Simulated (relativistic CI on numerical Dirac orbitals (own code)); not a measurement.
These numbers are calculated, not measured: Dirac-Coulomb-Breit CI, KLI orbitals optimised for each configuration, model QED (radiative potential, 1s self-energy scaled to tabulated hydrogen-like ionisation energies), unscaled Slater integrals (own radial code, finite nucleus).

Configurations in the expansion (outside the closed core [Ar] 3d10): 4s²4p⁶, 4s²4p⁵4d, 4s²4p⁵4f, 4s4p⁶4d, 4s4p⁶4f, 4p⁶4d4f, 4s²4p⁵5s, 4s²4p⁵5p, 4s²4p⁵5d, 4s4p⁶5s, 4s²4p⁵5f, 4s4p⁶5p, 4s²4p⁵5g, 4s4p⁶5d, 4p⁶4f5s, 4s²4p⁵6s, 4s4p⁶5f, 4s²4p⁵6p, 4s4p⁶5g, 4s²4p⁵6d, 4s²4p⁵6f, 4p⁶4d², 4p⁵4d³, 4p⁵4d²4f, 4p⁵4d²5s, 4p⁵4d²5p, 4p⁶4f², 4p⁵4d4f², 4p⁵4f³, 4p⁵4f²5s, 4p⁵4f²5p, 4p⁶4d5s, 4p⁵4d4f5s, 4p⁵4d5s², 4p⁵4d5s5p. Double excitations out of closed p, d and f shells are left out; levels of such configurations are missing from the list, as are those of other unlisted configurations, and high levels can miss mixing partners. These lack a partner that the ground configuration has and come out too high: 4s²4p⁵5d, 4s²4p⁵5f, 4s²4p⁵5g, 4s²4p⁵6s, 4s²4p⁵6p.

At this charge energies of transitions that change n are usually good to better than 1 %, and those within a shell (Δn = 0) to a few per cent.

Outline of the computed level scheme of Th LV. Lowest level of each configuration: 4s²4p⁶ ¹S0 at 0.00 eV; 4s²4p⁵4d ³P°0 at 206.38 eV; 4s²4p⁵4f ³D1 at 519.38 eV; 4s4p⁶4d ³D1 at 647.67 eV; 4s4p⁶4f ³F°2 at 958.88 eV; 4s²4p⁵5s ³P°2 at 1165.29 eV; 4s²4p⁵5p ³P1 at 1236.80 eV; 4p⁶4d² ³F2 at 1297.18 eV.

Some strong electric-dipole decays among the lowest 45 levels: 4s²4p⁵5s ¹P°1 → 4s²4p⁶ ¹S0 (1.3e+13 s⁻¹); 4s²4p⁵4d ¹P°1 → 4s²4p⁶ ¹S0 (7.6e+12 s⁻¹); 4s²4p⁵5p ³D2 → 4s²4p⁵4d ³F°3 (7.5e+12 s⁻¹); 4s²4p⁵5p ³D3 → 4s²4p⁵4d ³F°4 (5.5e+12 s⁻¹); 4s²4p⁵5p ³P1 → 4s²4p⁵4d ³D°2 (4.4e+12 s⁻¹); 4s²4p⁵5p ³P1 → 4s²4p⁵4d ³P°1 (4.4e+12 s⁻¹); 4s4p⁶4d ³D2 → 4s²4p⁵4d ³F°3 (3.7e+12 s⁻¹); 4s4p⁶4f ³F°3 → 4s²4p⁵4f ³G4 (3.4e+12 s⁻¹).

LS names give the leading component of a level, which can be under half, so a name can repeat, a term be missing and a line seem to break the LS rules.

The calculation behind this took 3.6 s of wall time on one thread of Intel Xeon 6975P-C (Granite Rapids). The host was shared with other jobs, which can slow a run.
